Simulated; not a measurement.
Calculated with an electronic-structure code (gas phase, PBE0-D4/def2-TZVP geometries, no zero-point term in ΔE). CCSD(T)/CBS is the MP2 limit (def2-TZVPP, def2-QZVPP) plus CCSD(T) − MP2 in def2-TZVPP, frozen cores. This one scheme is used for every species. DFT in def2-TZVPP. Each species was taken in one conformer, which may not be the lowest.

Consider the formal exchange of groups at the Si–N bond: `C=N/C=N/[SiH3]` + `ClCCl` → `[SiH3]C(Cl)Cl` + `C=NC=N`.

Q: Is it downhill or uphill in electronic energy at CCSD(T)/CBS, and by how much? (An estimate is asked.)

A: The calculation gave: Uphill: ΔE = +11.2 kcal/mol.

Q: What do these levels give: PBE-D4, ωB97X-V, HF/def2-TZVPP, MP2/def2-QZVPP, HF/CBS(def2), MP2/CBS(def2)? (Best estimate.)

A: the program gave: PBE-D4 10.9, ωB97X-V 12.2, HF/def2-TZVPP 15.4, MP2/def2-QZVPP 12.3, HF/CBS(def2) 15.7, MP2/CBS(def2) 12.2 kcal/mol.

Largest T1 diagnostic among the species: 0.015.

The D4 term adds −0.8 kcal/mol with B3LYP and −0.3 kcal/mol with PBE0; it sums over pairs of atoms, weighted by their polarisabilities, and B3LYP, whose exchange is more repulsive, gets the larger term. In def2-TZVPP, CCSD(T) changes the Hartree–Fock value by −4.2 kcal/mol (the triples alone add −0.6 kcal/mol) and MP2 changes it by −3.2 kcal/mol.

B3LYP here is the variant with VWN-RPA as its local correlation; programs differ in this.

Wall-clock times of runs on species here (5 to 11 atoms): PBE-D4/def2-TZVPP single point (4 runs), 1.3 to 2.8 s each; PBE0-D4/def2-TZVP vibrational analysis (3 runs), 12 to 85 s each. They ran on 2 to 4 threads of various Arm Neoverse and Intel Xeon processors (where recorded). Some hosts were shared, so the times are rough. The program was a development build.
